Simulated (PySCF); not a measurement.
A PySCF script (with the pyscf-properties extension) for the NMR shieldings of `CO/C(=C\C[AsH]B)C`, C5H12AsBO, on a GFN2-xTB geometry:

```python
import basis_set_exchange as bse
import numpy as np
from pyscf import gto, dft
from pyscf.prop import nmr

atoms = """
B     3.104433   -0.723326   -0.965418
As    1.755588   -2.040808   -0.384340
C     1.059760   -1.087736    1.243876
C     0.615932    0.299048    0.957508
C    -0.531221    0.560649    0.328460
C    -1.018386    1.944394    0.023529
O    -1.265602   -0.528749   -0.090239
C    -2.604529   -0.343471   -0.468242
H     3.323174   -0.520131   -2.099239
H     3.811911   -0.210374   -0.181918
H     0.693514   -1.610637   -1.343196
H     0.223303   -1.677902    1.626569
H     1.863315   -1.098677    1.983832
H     1.260812    1.116094    1.240915
H    -1.990639    2.132320    0.478586
H    -1.112465    2.093293   -1.052815
H    -0.310282    2.669978    0.411940
H    -2.974576   -1.333514   -0.731898
H    -3.206529    0.054784    0.355925
H    -2.702661    0.315443   -1.336870
"""
names = dict.fromkeys(["B", "As", "C", "O", "H"], "pcSseg-1")
basis = {el: gto.basis.parse(bse.get_basis(n, elements=[el], fmt="nwchem")) for el, n in names.items()}
mol = gto.M(atom=atoms, basis=basis, charge=0, verbose=0)
mf = dft.RKS(mol, xc="PBE0")
mf.grids.level = 2
mf.grids.alignment = dft.numint.BLKSIZE   # the property module wants whole blocks of grid points
mf.conv_tol = 1e-9
mf.kernel()

calc = nmr.RKS(mf)   # GIAO
C = mf.mo_coeff
Co = C[:, mf.mo_occ > 0]
resp = mf.gen_response(singlet=True, hermi=2)
def vind(x):   # induced exchange potential for any number of trial vectors
    d = np.einsum("pi,xij,qj->xpq", C, 2 * x.reshape(-1, C.shape[1], Co.shape[1]), Co, optimize=True)
    return np.einsum("xpq,pi,qj->xij", resp(d - d.transpose(0, 2, 1)), C, Co, optimize=True).ravel()
mo1, _ = nmr.rhf.solve_mo1(calc, with_cphf=vind)
sigma = calc.kernel(mo1)
for i, s in enumerate(sigma):   # ppm
    print("%2d %-2s %9.2f" % (i, mol.atom_pure_symbol(i), np.trace(s) / 3))
```

Question: Give the expected output.

Answer: 
```
 0 B      -7.63
 1 As   1437.86
 2 C     161.48
 3 C      69.41
 4 C      30.10
 5 C     168.29
 6 O     231.42
 7 C     131.39
 8 H      21.73
 9 H      21.53
10 H      26.65
11 H      28.90
12 H      29.26
13 H      26.38
14 H      29.73
15 H      29.88
16 H      30.16
17 H      27.64
18 H      28.05
19 H      27.90
```

These numbers come from an equivalent density-fitted implementation of the same equations, which agrees with the script to about 0.01 ppm for H and up to a few tenths of a ppm for heavy atoms, so last digits may differ.

Relativistic effects, spin–orbit coupling among them, are left out; they matter for As and for the light atoms bonded to it.

Size and cost of the density-fitted run: 220 basis functions, 58 s wall time on 1 thread of an Arm Neoverse V2, shared host; peak memory 1.1 GiB.
